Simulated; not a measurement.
Ir2+, 75 electrons, occupied as [Xe] 4f14 5d7 (the NIST ground configuration). Method: scalar-relativistic Kohn-Sham, PBE, spin-polarised, spherical densities, finite nucleus; open shells are filled with parallel spins first (spin-orbit coupling, left out, can overturn this in heavy ions); Fermi nuclear charge, rms radius 5.4032 fm; computed with a radial shooting solver on a logarithmic mesh with Libxc functionals.

Local quantities along the radius. ELF = 1/(1 + alpha^2) is the electron localisation function; alpha = (tau - tau_W)/tau_unif compares the Pauli kinetic energy density with that of the uniform gas (summed over spins). tau is taken from the large components.

```
   r/bohr * ELF (the largest magnitude, 0.999, reaches the edge; | marks zero)
 0.001548 |                                                      *
 0.001788 |                                                      *
 0.002065 |                                                      *
 0.002385 |                                                      *
 0.002754 |                                                      *
  0.00318 |                                                      *
 0.003673 |                                                      *
 0.004242 |                                                      *
 0.004899 |                                                      *
 0.005658 |                                                      *
 0.006482 |                                                      *
 0.007486 |                                                     *
 0.008645 |                                                     *
 0.009984 |                                                    *
  0.01153 |                                                  *
  0.01332 |                                             *
  0.01538 |                                       *
  0.01776 |                              *
  0.02051 |                      *
  0.02369 |                  *
  0.02736 |                  *
   0.0316 |                      *
  0.03649 |                             *
  0.04214 |                                    *
  0.04867 |                                       *
  0.05621 |                                       *
  0.06491 |                                   *
  0.07497 |                            *
  0.08658 |                    *
  0.09999 |                  *
   0.1155 |                        *
   0.1334 |                                *
    0.154 |                                      *
   0.1779 |                                      *
   0.2054 |                              *
   0.2372 |                  *
    0.274 |              *
   0.3164 |                       *
   0.3654 |                                  *
    0.422 |                                      *
   0.4874 |                                     *
   0.5629 |                              *
   0.6449 |                     *
   0.7447 |                 *
   0.8601 |                    *
   0.9933 |                             *
    1.147 |                                  *
    1.325 |                                  *
     1.53 |                             *
    1.767 |                       *
    2.041 |                *
    2.357 |         *
    2.722 |     *
    3.143 |  *
     3.63 |*
    4.192 *
    4.842 *
    5.592 *
```

On this mesh the ELF has minima near r = 0.024, 0.100, 0.27, 0.74 bohr, which separate the shells, and maxima near 0.056 (0.73), 0.15 (0.71), 0.42 (0.71), 1.1 (0.64).

Timing: the calculation behind this took 0.27 s of wall time on one thread (processor not recorded).
